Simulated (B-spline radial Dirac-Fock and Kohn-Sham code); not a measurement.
**6s photoionisation of Bh⁵⁺ near threshold**

System: the Bh⁵⁺ ion, [Rn] 5f14 6d2 (predicted ground configuration). The computed 6s threshold is 165.9 eV; without correlation, outer thresholds are uncertain by 1 to 2 eV. With an open shell the threshold is an average over the terms of the final ion.

Method: a relativistic central-field model (Hartree-Slater potential of the initial state, Latter tail, multipole expansion of the photon field, Dirac-Fock thresholds). Computed with a radial B-spline solver. Interchannel coupling and autoionising resonances are not included, so magnitudes near threshold are approximate.

| kinetic energy (eV) | σ (Mb) | β |
| --- | --- | --- |
| 1.5 | 0.111 | -0.62 |
| 1.9 | 0.111 | -0.62 |
| 2.3 | 0.110 | -0.62 |
| 2.9 | 0.109 | -0.63 |
| 3.7 | 0.108 | -0.63 |
| 4.6 | 0.106 | -0.63 |
| 5.7 | 0.105 | -0.64 |
| 7.2 | 0.103 | -0.65 |
| 9.0 | 0.100 | -0.65 |
| 11.2 | 0.0968 | -0.67 |
| 14.0 | 0.0927 | -0.68 |
| 17.5 | 0.0880 | -0.69 |
| 21.9 | 0.0835 | -0.70 |
| 27.4 | 0.0783 | -0.71 |
| 34.2 | 0.0725 | -0.72 |
| 42.8 | 0.0662 | -0.73 |
| 53.5 | 0.0597 | -0.73 |
| 66.9 | 0.0530 | -0.72 |
| 83.7 | 0.0464 | -0.69 |
| 104.7 | 0.0401 | -0.64 |
| 130.9 | 0.0342 | -0.56 |
| 163.6 | 0.0288 | -0.46 |
| 204.6 | 0.0238 | -0.34 |
| 255.8 | 0.0194 | -0.22 |
| 319.9 | 0.0157 | -0.08 |
| 400.0 | 0.0126 | 0.07 |

The cross section shows no minimum in this range. It is largest at the lowest energy, 0.111 Mb. β ranges from -0.73 (at 53.5 eV) to 0.07.
